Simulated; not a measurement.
Species: Mg III. Configuration: [Ne]. Calculated with a radial shooting solver on a logarithmic mesh with Libxc functionals: non-relativistic Kohn-Sham, PBE, spin-polarised, spherical densities, point nucleus.

Local quantities along the radius. ELF = 1/(1 + alpha^2) is the electron localisation function; alpha = (tau - tau_W)/tau_unif compares the Pauli kinetic energy density with that of the uniform gas (summed over spins).

| r (bohr) | ELF | alpha |
|---|---|---|
| 0.006275 | 1.000 | 0.007465 |
| 0.007665 | 1.000 | 0.007809 |
| 0.009437 | 1.000 | 0.008270 |
| 0.01153 | 1.000 | 0.008851 |
| 0.01419 | 1.000 | 0.009654 |
| 0.01733 | 1.000 | 0.01070 |
| 0.02134 | 1.000 | 0.01220 |
| 0.02607 | 1.000 | 0.01425 |
| 0.03209 | 1.000 | 0.01739 |
| 0.0392 | 1.000 | 0.02201 |
| 0.04826 | 0.999 | 0.02974 |
| 0.05895 | 0.998 | 0.04244 |
| 0.07258 | 0.996 | 0.06668 |
| 0.08864 | 0.987 | 0.1129 |
| 0.1091 | 0.955 | 0.2168 |
| 0.1333 | 0.835 | 0.4441 |
| 0.1641 | 0.520 | 0.9612 |
| 0.2005 | 0.249 | 1.738 |
| 0.2468 | 0.190 | 2.064 |
| 0.3015 | 0.318 | 1.466 |
| 0.3712 | 0.593 | 0.8291 |
| 0.4533 | 0.778 | 0.5347 |
| 0.5582 | 0.852 | 0.4168 |
| 0.6817 | 0.867 | 0.3913 |
| 0.8394 | 0.844 | 0.4301 |
| 1.025 | 0.769 | 0.5482 |
| 1.262 | 0.591 | 0.8318 |
| 1.542 | 0.316 | 1.471 |
| 1.898 | 0.087 | 3.231 |
| 2.318 | 0.013 | 8.556 |

On this mesh the ELF has minima near r = 0.25 bohr, which separate the shells, and maxima near 0.68 (0.87).

The run behind this took 0.11 s of wall time on one thread of Arm Neoverse N1. The host was shared with other jobs.
